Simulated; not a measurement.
Reactions of CH₆OSSi, SMILES `OC[SiH2]S`.

Gas-phase electronic energies from the program, PBE0-D4/def2-TZVP geometries. CCSD(T)/CBS adds triple-zeta CCSD(T) − MP2 to the extrapolated MP2 energy (def2 sets, frozen cores). This one scheme is used for every species. DFT in def2-TZVPP. Elements past krypton have def2 core potentials. For Ga, Ge, Sb outer-core shells are correlated without core-valence functions, which leaves a few kJ/mol of doubt a bond. Scalar relativity is left out up to krypton. Each species was taken in one conformer, which may not be the lowest. Close contacts that the SMILES don't draw, and that count in the energies: S···Ga 2.84 Å in `[CH3][GaH][SiH2]S`.

| reaction | ωB97M-V (kJ/mol) | HF/CBS(def2) (kJ/mol) | PBE-D4 (kJ/mol) | CCSD(T)/CBS(def2) (kJ/mol) |
| --- | --- | --- | --- | --- |
| `OC[SiH2]S` + `BO[SiH2]C` → `C[SiH2][SiH2]S` + `BOCO` | 126 | 138 | 95 | 125 |
| `OC[SiH2]S` + `O[SiH2]F` → `OCO[SiH2]F` + `[SiH3]S` | 37 | 21 | 37 | 41 |
| `OC[SiH2]S` + `[CH3][GaH2]` → `[CH3][GaH][SiH2]S` + CH₃OH | -21 | -1 | -42 | -29 |
| `OC[SiH2]S` + HCl → `S[SiH2]CCl` + H₂O | -35 | -31 | -37 | -42 |
| `OC[SiH2]S` + `CBOC=O` → `O=CO[SiH2]CO` + `CBS` | -8 | -6 | -8 | -9 |
| `OC[SiH2]S` + `CC[CH2][SbH2]` → `OC[SiH2][SbH2]` + `CCCS` | 46 | 54 | 34 | 48 |
| `OC[SiH2]S` + `BN(C)[SiH2]F` → `BN(C)[SiH2]S` + `OC[SiH2]F` | 19 | 25 | 15 | 20 |
| `OC[SiH2]S` + `BO[SiH2][GeH3]` → `S[SiH2][SiH2][GeH3]` + `BOCO` | 105 | 117 | 75 | 102 |
| `OC[SiH2]S` + `[OH][AlH2]` → `[AlH2][O][SiH2]S` + CH₃OH | -130 | -160 | -118 | -133 |
| `OC[SiH2]S` + H₂S → `S[SiH2]S` + CH₃OH | -66 | -74 | -70 | -70 |

Largest T1 diagnostic: 0.015, for `CBOC=O`.

Wall-clock times of runs on species here (2 to 13 atoms): PBE-D4/def2-TZVPP single point (28 runs), 0.2 to 3.6 s each; B97M-V/def2-TZVPP single point (18 runs), 0.55 to 12 s each; PBE0-D4/def2-TZVP relaxation (28 runs), 0.6 to 70 s each; CCSD(T)/def2-TZVPP single point (28 runs), 0.25 s to 5.6 min each. They ran on 2 to 4 threads of various AMD EPYC, Arm Neoverse and Intel Xeon processors (where recorded). Some hosts were shared, and the program was a development build.
